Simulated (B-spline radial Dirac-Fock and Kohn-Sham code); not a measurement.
## Compton profile of Rn⁴¹⁺

System: the Rn⁴¹⁺ ion in the configuration [Kr] 4d9.

The run's input, task.json:

```json
{"items": [{
  "Z": 86,
  "q": 41,
  "cfg": [[1, 0, 2], [2, 0, 2], [2, 1, 6], [3, 0, 2], [3, 1, 6], [3, 2, 10], [4, 0, 2], [4, 1, 6], [4, 2, 9]],
  "A": 222,
  "rrms": 5.6915,
  "do": ["scatter"],
  "s": [0.0, 0.05, 0.1, 0.15, 0.2, 0.25, 0.3, 0.35, 0.4, 0.45, 0.5, 0.6, 0.7, 0.8, 0.9, 1.0, 1.1, 1.2, 1.4, 1.6, 1.8, 2.0, 2.5, 3.0, 3.5, 4.0, 5.0, 6.0],
  "pz": [0, 0.1, 0.2, 0.3, 0.4, 0.5, 0.6, 0.8, 1.0, 1.2, 1.4, 1.6, 1.8, 2.0, 2.5, 3.0, 4.0, 5.0, 7.0, 10.0, 15.0, 20.0, 30.0, 40.0, 60.0, 100.0],
  "hv_scatter": [1000, 2000, 5000, 8047.8, 17479.3, 30000, 500000, 1000000]
}]}
```

Command: `python xray_run.py task.json out`

Level of theory: the impulse approximation on relativistic Hartree-Fock (Dirac-Fock) wave functions, averaged over the configuration; a radial B-spline solver. pz is in atomic units of momentum; subshell profiles are per electron, for a selection of subshells; open shells are spread over both j values by their weights.

```tsv
pz	J total	J 3s1/2	J 3p1/2	J 4p1/2	J 4d5/2
3	1.818	0.0532	0.0370	0.0668	0.0573
4	1.671	0.0464	0.0365	0.0577	0.0551
5	1.494	0.0390	0.0356	0.0454	0.0504
7	1.123	0.0249	0.0322	0.0214	0.0343
10	0.7247	0.0109	0.0238	0.00697	0.0115
15	0.4235	0.00507	0.00970	0.00551	0.00313
20	0.2627	0.00479	0.00305	0.00219	0.00282
30	0.1085	0.00178	0.00140	0.000379	0.000890
40	0.05159	0.000367	0.00117	0.000342	0.000202
60	0.01669	0.000157	0.000398	0.000126	1.34e-05
100	0.003743	7.24e-05	4.40e-05	1.38e-05	< 1e-6
```

Question: What is the peak value J(0), and which subshell contributes most to it?

Answer: J(0) = 2.005. The 4d5/2 subshell gives the largest part, 16 %.

Mean momentum ⟨p⟩ by subshell (a.u.): 1s1/2 98.3, 2s1/2 35.0, 2p1/2 45.7, 2p3/2 38.2, 3s1/2 17.7, 3p1/2 21.1, 3p3/2 18.9, 3d3/2 22.6, 3d5/2 21.9, 4s1/2 10.3, 4p1/2 11.6, 4p3/2 10.8, 4d3/2 12.2, 4d5/2 11.9.

Values without a named source are computed, but for edge energies of neutral atoms, which are taken from tables.
